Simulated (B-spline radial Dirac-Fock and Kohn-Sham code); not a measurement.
**Binding energies of Bh⁶⁹⁺**

System: bohrium as Bh⁶⁹⁺, configuration 1s2 2s2 2p6 3s2 3p6 3d10 4s2 4p6 4d2 (predicted ground configuration); nuclear rms radius 5.9733 fm (A = 270).

Method: ΔSCF Dirac-Fock with Breit, self-energy and vacuum polarisation, finite nucleus, configuration average. Computed with a radial B-spline solver. Electron correlation is not included. Energies are counted from the vacuum level.

All terms are in eV, carry their sign (relaxation lowers the binding energy) and add up to the binding energy; ⟨r⟩ is the mean radius of the orbital in the initial state.

```tsv
subshell	−ε (Koopmans)	relaxation	Breit	QED	binding energy	⟨r⟩ (bohr)
K (1s)	174675.0	-77.42	-832.53	-445.12	173319.9	0.011
L1 (2s)	38462.5	-29.86	-115.23	-82.25	38235.1	0.044
L2 (2p1/2)	37439.9	-36.69	-189.12	-14.12	37200.0	0.035
L3 (2p3/2)	29028.4	-27.27	-87.21	-12.19	28901.8	0.047
M1 (3s)	13341.5	-7.35	-26.59	-19.44	13288.1	0.114
M2 (3p1/2)	12879.4	-8.66	-42.71	-3.96	12824.1	0.106
M3 (3p3/2)	10786.9	-6.10	-19.20	-3.77	10757.8	0.127
M4 (3d3/2)	10100.4	-8.35	-17.98	1.04	10075.1	0.109
M5 (3d5/2)	9720.8	-7.42	-12.31	0.19	9701.3	0.114
N1 (4s)	6313.2	-1.08	-9.00	-6.47	6296.6	0.231
N2 (4p1/2)	6089.3	-1.28	-13.96	-1.27	6072.8	0.225
N3 (4p3/2)	5377.9	-0.89	-6.20	-1.31	5369.5	0.256
N4,5 (4d)	5003.4	-0.98	-4.39	0.13	4998.2	0.250
```

For the deepest level, K (1s), the Breit terms make up -0.480 % of the binding energy, QED -0.257 % and orbital relaxation -0.045 %.

Spin-orbit splittings: 2p 8298.3 eV, 3p 2066.3 eV, 3d 373.9 eV, 4p 703.3 eV.

Going to the tabulated ground configuration of the next ion removes an electron from N4,5 (4d), computed at 4998.2 eV. NIST lists 5080 ± 50 eV as the ionisation energy of this species (theoretical), +81.82 eV from the computed value. Where a p, d or f shell is open in either ion the computed value averages over both j values and all terms, while the table refers to the lowest levels; that difference holds spin-orbit splitting (largest in heavy or highly charged ions), term energies where several electrons share open shells, and correlation, and it can reach 10 % or more.
